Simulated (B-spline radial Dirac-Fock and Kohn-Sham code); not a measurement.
**Ionisation of each subshell: I⁷⁺**

System: I⁷⁺ in the configuration [Kr] 4d10, inside a Watson sphere of charge -7 and radius 2.7 Å (a model of the Madelung potential; inside it an electron's potential energy is raised by 37.3 eV); nuclear rms radius 4.75 fm (A = 127).

These are calculated numbers from an atomic code on a B-spline grid; the model is Dirac-Fock energy differences between relaxed states, corrected for Breit and QED terms. The model has no electron correlation. Energies are counted from the vacuum level.

All terms are in eV, carry their sign (relaxation lowers the binding energy) and add up to the binding energy; ⟨r⟩ is the mean radius of the orbital in the initial state.

```
  subshell  −ε (Koopmans)  relaxation   Gaunt  retardation  self-energy  vacuum polarisation  binding energy  ⟨r⟩ (bohr)
    K (1s)        33417.4      -63.32  -83.66         6.78       -45.50                 6.30         33238.0       0.027
   L1 (2s)         5307.7      -32.28   -7.78         0.46        -5.68                 0.73          5263.1       0.117
L2 (2p1/2)         4969.4      -35.84  -13.90         1.55         0.36                -0.01          4921.5       0.099
L3 (2p3/2)         4669.4      -34.50   -9.95         1.86        -0.17                -0.04          4626.6       0.104
   M1 (3s)         1157.0      -12.13   -1.12         0.04        -1.17                 0.15          1142.8       0.312
M2 (3p1/2)         1016.1      -12.66   -2.15         0.22         0.07                 0.00          1001.6       0.303
M3 (3p3/2)          958.1      -12.12   -1.41         0.29        -0.03                -0.01           944.8       0.314
M4 (3d3/2)          712.9      -13.69   -0.66         0.03         0.10                -0.01           698.7       0.285
M5 (3d5/2)          700.9      -13.47   -0.33         0.04         0.07                -0.01           687.2       0.289
   N1 (4s)          263.5       -2.53   -0.20         0.01        -0.24                 0.03           260.5       0.740
N2 (4p1/2)          212.2       -2.34   -0.37         0.04         0.01                 0.00           209.5       0.771
N3 (4p3/2)          200.7       -2.15   -0.22         0.05        -0.01                 0.00           198.4       0.796
N4 (4d3/2)          115.7       -1.75   -0.05         0.00         0.02                 0.00           113.9       0.889
N5 (4d5/2)          113.8       -1.69    0.00         0.00         0.01                 0.00           112.2       0.899
```

For the deepest level, K (1s), the Breit terms make up -0.231 % of the binding energy, QED -0.118 % and orbital relaxation -0.190 %.

Spin-orbit splittings: 2p 294.9 eV, 3p 56.74 eV, 3d 11.50 eV, 4p 11.16 eV, 4d 1.76 eV.
